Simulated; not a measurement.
Basis sets compared for BeMeEt (C3H8Be). Charge 0, multiplicity 1. Geometry PBE-D4/def2-SVP. The program on 4 threads of Arm Neoverse V2 on a shared host; times are rough, and most runs start from earlier orbitals.

Cartesian coordinates in Å:
```
Be 0.7596 0.2302 -0.0983
C 2.0663 0.2713 -1.1564
H 1.8391 0.8392 -2.0865
H 2.3800 -0.7466 -1.4796
H 2.9666 0.7494 -0.7095
C -0.5544 0.1876 0.9637
C -1.8505 -0.4760 0.4506
H -0.7767 1.2335 1.2874
H -0.2271 -0.3175 1.9049
H -2.6658 -0.4646 1.2062
H -2.2472 0.0325 -0.4536
H -1.6901 -1.5389 0.1712
```

Binding counts from free atoms (Be singlet, C triplet, H doublet) in the same basis, without a counterpoise term.

| level | functions | energy (Eh) | HOMO (eV) | LUMO (eV) | binding per atom (eV) | wall time |
| --- | --- | --- | --- | --- | --- | --- |
| HF/STO-3G | 28 | -131.3132 | -9.51 | 7.00 | 3.70 | 0.1 s |
| HF/6-31G | 52 | -132.8474 | -10.66 | 3.74 | 2.86 | 0.21 s |
| PBE-D4/def2-SVP | 91 | -133.5673 | -6.20 | -0.50 | 3.88 | 0.66 s |
| PBE0-D4/def2-SVP | 91 | -133.6025 | -7.57 | 0.30 | 3.85 | 0.65 s |

(1) Estimate the rows for PBE-D4/def2-TZVP (with forces), PBE0-D4/def2-TZVP.

## Answers

(1) 
```tsv
level	functions	energy (Eh)	HOMO (eV)	LUMO (eV)	binding per atom (eV)	wall time
PBE-D4/def2-TZVP (with forces)	160	-133.7147	-6.24	-0.60	3.86	1.1 s
PBE0-D4/def2-TZVP	160	-133.7455	-7.56	0.06	3.82	1.1 s
```
